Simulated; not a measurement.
`CN[SiH2]F`, charge 0, multiplicity 1.

(1) Give a relaxed structure at PBE0-D4/def2-TZVP (the Gaussian-basis code of the program). (Best estimate.)

## Answers

(1) The calculation gave: 
Z-matrix (Å, degrees):
```
C
N 1 1.448
H 1 1.096 2 112.9
H 1 1.094 2 111.2 3 122.0
H 1 1.093 2 109.4 3 -119.7
Si 2 1.693 1 125.5 3 98.3
H 2 1.007 1 113.9 3 -65.8
F 6 1.606 2 114.8 1 -76.1
H 6 1.481 2 108.5 1 41.1
H 6 1.480 2 108.0 1 165.7
```
This is one stationary point; other conformers may exist.

Wall-clock times of runs on this molecule (10 atoms): PBE0-D4/def2-TZVP relaxation, 42 s; PBE0-D4/def2-TZVP vibrational analysis, 3.2 min. They ran on 2 threads of AMD EPYC 7R13. The hosts were shared, and the program was a development build.
